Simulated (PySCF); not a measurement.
B(H)3(NH3) (BH6N), SMILES B.N (of its parts, which are bonded in the computed structure), neutral, multiplicity 1. Atoms are numbered in the order given.

```xyz
8

B      0.0000     0.0000     0.9252
H      0.0000    -1.1695     1.2391
H      1.0128     0.5847     1.2391
H     -1.0128     0.5847     1.2391
N      0.0000     0.0000    -0.7249
H     -0.8213    -0.4742    -1.0898
H      0.8213    -0.4742    -1.0898
H      0.0000     0.9484    -1.0898
```

Geometry optimised at r2SCAN-D4/def2-TZVP.

Level of theory: B3LYP/def2-TZVPD in PySCF.

Symmetry labels are those of the subgroup Cs that the program uses (full group C3v).

Computed valence orbital energies around the gap with their symmetry:
| orbital | symmetry | energy (eV) |
|---|---|---|
| HOMO−7 | A' | -181.63 |
| HOMO−6 | A' | -25.96 |
| HOMO−5 | A' | -15.11 |
| HOMO−4 | A" | -15.11 |
| HOMO−3 | A' | -14.06 |
| HOMO−2 | A' | -9.82 |
| HOMO−1 | A" | -7.64 |
| HOMO | A' | -7.64 |
| LUMO | A' | -0.87 |
| LUMO+1 | A' | 0.92 |
| LUMO+2 | A' | 1.02 |
| LUMO+3 | A" | 1.02 |
